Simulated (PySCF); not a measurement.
Species: Hf(1,3-C5H3Me2)Cl3, C7H9Cl3Hf (singlet state).
Bonds: Hf1–C3, Hf1–C4, Hf1–C5, Hf1–C7, Hf1–C8, Hf1–Cl18, Hf1–Cl19, Hf1–Cl20, C2–C3, C3–C4, C3–C8, C4–C5, C5–C6, C5–C7, C7–C8. Hydrogens: H9, H10, H11 on C2; H12 on C4; H13, H14, H15 on C6; H16 on C7; H17 on C8.

Computed, not measured: PBE0-D3(BJ)/def2-SVP geometry optimisation, gas phase, def2 core potentials past Kr (PySCF 2.14.0).

Question: How far are the bound atoms from Hf1?

Answer: 8 atoms: Cl19 2.361 Å, Cl20 2.362 Å, Cl18 2.363 Å, C7 2.475 Å, C8 2.477 Å, C4 2.481 Å, C5 2.489 Å, C3 2.497 Å. The nearest atom not counted as bound is H16, at 3.13 Å (others tie with it).

Question: List the angles at Hf1, the widest 15.

Answer: 
```
        angle  degrees  distance of the outer atoms (Å)
  C5–Hf1–Cl18    141.9                             4.59
  C3–Hf1–Cl19    141.3                             4.58
  C8–Hf1–Cl20    136.1                             4.49
  C7–Hf1–Cl20    133.1                             4.44
  C4–Hf1–Cl19    126.1                             4.32
  C4–Hf1–Cl18    122.4                             4.24
  C7–Hf1–Cl18    114.9                             4.08
  C8–Hf1–Cl19    111.9                             4.01
Cl18–Hf1–Cl19    106.4                             3.78
Cl18–Hf1–Cl20    105.7                             3.77
Cl19–Hf1–Cl20    104.5                             3.73
  C3–Hf1–Cl20    103.5                             3.82
  C5–Hf1–Cl20     99.9                             3.71
  C5–Hf1–Cl19     93.6                             3.54
  C3–Hf1–Cl18     90.9                             3.47
```

Question: Describe the arrangement about Hf1 in numbers.

Answer: Angles from 33.2° to 141.9°. Some of the bound atoms are bonded to each other. The Hf–C distances aren't all alike: 2.475 to 2.497 Å.

Question: What are the other bond lengths?

Answer: C2–C3, C5–C6 1.495 Å; C3–C4, C4–C5 1.421 Å; C3–C8, C5–C7 1.420 Å; C7–C8 1.418 Å. (A selection.)

Question: Give some angles away from the centre.

Answer: Hf1–C3–C2 120.2°, Hf1–C3–C4 72.8°, Hf1–C3–C8 72.6°, C2–C3–C4 126.5°, C2–C3–C8 126.7°, C4–C3–C8 106.8°, Hf1–C4–C3 74.0°, C3–C4–C5 109.4°, Hf1–C7–C5 73.9°, Hf1–C7–C8 73.5°.

Point group: near Cs, missed by 0.29 Å at most; the miss may be what the optimiser left on a soft mode. Charge 0, singlet. Not checked by PBE0-D3(BJ)/def2-SVP frequencies.

Run time: the PBE0-D3(BJ)/def2-SVP geometry optimisation behind this (20 atoms in its input) needed 19 min (wall time) on one thread of AMD EPYC, with a peak memory of 1.4 GiB. The host was shared with other jobs, which can slow a run.
